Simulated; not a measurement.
Kinetic energies: the exact non-interacting value of the Kohn-Sham orbitals and orbital-free approximations, as 100 (|E| - |E exact|)/|E exact|, negative where the magnitude is too small. Species: Au [Xe] 4f14 5d10 6s1; Lr3+ [Rn] 5f14. Method: non-relativistic Kohn-Sham, PBE, spin-polarised, spherical densities, point nucleus; computed with a radial shooting solver on a logarithmic mesh with Libxc functionals. Every spin shell is full or empty, so the densities are truly spherical. Functionals are evaluated on that one density, not self-consistently.

functional,Au,Lr3+
exact (hartree),17864.8,33555.6
Thomas-Fermi,-4.65,-4.24
von Weizsacker,-64.44,-67.50
TF + vW/5,+2.47,+2.26
APBEK,+0.04,+0.06
Perdew 92,-0.69,-0.62
Thakkar,-0.79,-0.84
Pearson,-0.85,-0.76
PG1,+12.45,+11.26
DePristo-Kress,-0.21,-0.19
Ernzerhof,-0.48,-0.45

Timing: of two timed runs behind this, the shorter needed 0.22 s of wall time and the longer 0.24 s, on one thread (processor not recorded).
